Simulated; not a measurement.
Neutral seaborgium, configuration [Rn] 5f14 6d4 7s2.

All-electron calculation, scalar-relativistic Kohn-Sham, r2SCAN, spin-polarised, spherical densities, finite nucleus; open shells are filled with parallel spins first (spin-orbit coupling, left out, can overturn this in heavy ions); meta-GGA in the generalised Kohn-Sham scheme; Fermi nuclear charge, rms radius 5.97 fm (estimated from 0.836 A^(1/3) + 0.57 fm); hard spherical wall at 5 bohr. Program: a radial shooting solver on a logarithmic mesh with Libxc functionals.

Energy parts (eV):
part                       energy
total                 -1100955.58
kinetic                1394927.11
electron-nucleus      -2878930.74
Hartree                 399764.71
exchange-correlation    -16716.66

Orbitals (lengths in bohr, moments of r in powers of bohr; <r^-3> diverges for s and p1/2; r(max) is where P^2 peaks):
orbital,occ.,eigenvalue (eV),<r^-3>,<r^2>,<r^4>,r(max)
1s down,1,-165866.4,-,0.0001702,8.802e-08,0.006074
1s up,1,-165866.4,-,0.0001702,8.802e-08,0.006074
2s up,1,-32916.74,-,0.002492,0.00001112,0.03812
2s down,1,-32916.62,-,0.002492,0.00001112,0.03812
2p up,3,-25652.20,89280,0.002455,0.00001217,0.03432
2p down,3,-25652.09,89280,0.002455,0.00001217,0.03432
3s up,1,-8692.865,-,0.01607,0.0003922,0.1093
3s down,1,-8692.863,-,0.01607,0.0003922,0.1093
3p up,3,-6732.059,22980,0.01853,0.0005381,0.1160
3p down,3,-6732.055,22980,0.01853,0.0005381,0.1160
3d up,5,-5394.142,2177,0.01570,0.0004281,0.09582
3d down,5,-5394.084,2177,0.01570,0.0004281,0.09582
4s up,1,-2404.767,-,0.07220,0.007422,0.2424
4s down,1,-2404.700,-,0.07220,0.007422,0.2424
4p up,3,-1767.193,6507,0.08851,0.01134,0.2664
4p down,3,-1767.149,6507,0.08851,0.01133,0.2664
4d up,5,-1254.922,577.3,0.09558,0.01386,0.2690
4d down,5,-1254.856,577.3,0.09557,0.01386,0.2690
4f up,7,-758.3089,134.4,0.08824,0.01326,0.2286
4f down,7,-758.2417,134.4,0.08823,0.01326,0.2286
5s up,1,-581.2671,-,0.2880,0.1152,0.4887
5s down,1,-581.0433,-,0.2881,0.1153,0.4887
5p up,3,-374.4786,1743,0.3777,0.2016,0.5521
5p down,3,-374.3102,1742,0.3779,0.2018,0.5522
5d up,5,-193.1799,133.8,0.4971,0.3675,0.6103
5d down,5,-193.0583,133.7,0.4969,0.3665,0.6105
6s up,1,-88.8212,-,1.328,2.538,1.002
6s down,1,-87.9775,-,1.304,2.425,0.9994
6p up,3,-38.8442,281.5,2.180,7.194,1.225
6p down,3,-36.6933,296.4,2.108,6.734,1.214
5f up,7,-26.7218,19.66,0.8965,1.537,0.7023
5f down,7,-26.2987,19.89,0.8745,1.428,0.7018
7s up,1,-4.8616,-,7.504,73.06,2.477
7s down,1,-2.3526,-,7.903,80.09,2.565
6d up,4,-1.8029,9.589,5.181,40.33,1.752
6d down,0,1.2325,9.599,5.366,43.61,1.738
7p up,0,5.2686,57.58,9.659,114.8,3.081
7p down,0,6.8108,51.21,9.826,117.6,3.093
6f up,0,17.8607,0.8403,10.18,124.5,3.207
6f down,0,20.2227,0.7377,10.23,125.1,3.207
7d up,0,20.2761,8.598,10.25,141.5,3.641
7d down,0,22.1945,9.652,9.823,133.6,3.625

The highest occupied level is 6d up at -1.803 eV. The electron density at the nucleus is 2.34e+07 e/bohr^3 (large components only). Summed over all electrons, <r^2> = 75.02 bohr^2, which gives a Langevin (diamagnetic) susceptibility term of -59.4 x 10^-6 cm^3/mol. The spin density at the nucleus is 0.0 e/bohr^3 (1s 0.7, 2s -8.4, 3s 4.4, 4s 8.4, 5s 1.2, 6s -149.7, 7s 143.4). The density falls to 0.001 e/bohr^3 at r = 4.29 bohr.

The run behind this needed 0.3 s of wall time on one thread (processor not recorded).
